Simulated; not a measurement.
All-electron atom: Gd+ in [Xe] 4f(up 3.5, down 3.5) 6s(up 0.5, down 0.5) 5d(up 1, down 0) (fractional occupations, a model configuration). All-electron calculation, scalar-relativistic Kohn-Sham, PBE, spin-polarised, spherical densities, finite nucleus; Fermi nuclear charge, rms radius 5.1569 fm. Program: a radial shooting solver on a logarithmic mesh with Libxc functionals.

Normalised radial functions P(r) = r R(r), r in bohr:

```
   r/bohr * 5p up, o 5p down, + 6s down (the largest magnitude, 0.856, reaches the edge; | marks zero, & curves that meet)
 0.004217                             &+
 0.006654                             |&+
   0.0105                             | &
   0.0167                             |+ &
  0.02634                             +    &
  0.04156                           + |      &
  0.06557                          +  |    &
   0.1043                           & +
   0.1645                   &         |   +
   0.2596                          &  |+
   0.4096                       +     |             &
   0.6462                             +    &
    1.028      &                      |        +
    1.622  &                         +|
    2.559             +    &          |
    4.037            +              & |
     6.42                       +     &
    10.13                            +&
```

5p up: eigenvalue -33.796 eV, 3 radial nodes at r = 0.0946, 0.278, 0.701 bohr, <r> = 1.56 bohr, 90 % of the charge inside 2.29 bohr. 5p down: eigenvalue -33.330 eV, 3 radial nodes at r = 0.0946, 0.278, 0.700 bohr, <r> = 1.56 bohr, 90 % of the charge inside 2.28 bohr. 6s down: eigenvalue -9.017 eV, 5 radial nodes at r = 0.0266, 0.105, 0.275, 0.637, 1.59 bohr, <r> = 3.69 bohr, 90 % of the charge inside 5.36 bohr.

The calculation behind this took 0.37 s of wall time on one thread (processor not recorded).
